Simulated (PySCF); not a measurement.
C2H9BFN, neutral, multiplicity 1. Atoms are numbered in the order given.

```xyz
14

B     -0.5463    -0.6235    -0.9041
H      0.4238    -1.3282    -1.2198
H     -1.5733    -1.2395    -0.5859
F     -0.7811     0.4611    -1.7659
C      1.1028     0.9664     0.3210
N     -0.0675     0.0865     0.5288
C      0.1436    -0.9189     1.5879
H      1.3607     1.5275     1.2422
H      1.9579     0.3348     0.0142
H      0.8650     1.6586    -0.5063
H     -0.8700     0.6790     0.7932
H      0.4301    -0.4434     2.5475
H      0.9466    -1.6056     1.2604
H     -0.7850    -1.5051     1.7130
```

Coordinates come from a PBE-D3(BJ)/def2-SVP optimisation. The structure was generated by enumeration; whether it is a known compound was not checked.

All values below come from KT2/pcSseg-1 (PySCF).

GIAO shieldings, no solvent; atoms listed in one row are averaged. δ = σ(ref) − σ: ¹¹B against BF3 (σ = 89.8 ppm); ¹H against TMS (σ = 31.47 ppm); ¹⁹F against CFCl3 (σ = 127.1 ppm); ¹³C against TMS (σ = 185.1 ppm); ¹⁵N against NH3 (σ = 266.2 ppm), references at their B3LYP-D3(BJ)/def2-TZVP geometries, non-relativistic.

Computed chemical shifts:
| nucleus | atoms | count | δ (ppm) |
|---|---|---|---|
| ¹¹B | B1 | 1 | -7.7 |
| ¹H | H3 | 1 | 3.88 |
| ¹H | H2 | 1 | 3.44 |
| ¹H | H8, H9, H10 | 3 | 3.00 |
| ¹H | H12, H13, H14 | 3 | 2.88 |
| ¹H | H11 | 1 | 2.77 |
| ¹⁹F | F4 | 1 | -245.6 |
| ¹³C | C5 | 1 | 43.2 |
| ¹³C | C7 | 1 | 40.9 |
| ¹⁵N | N6 | 1 | 75.3 |
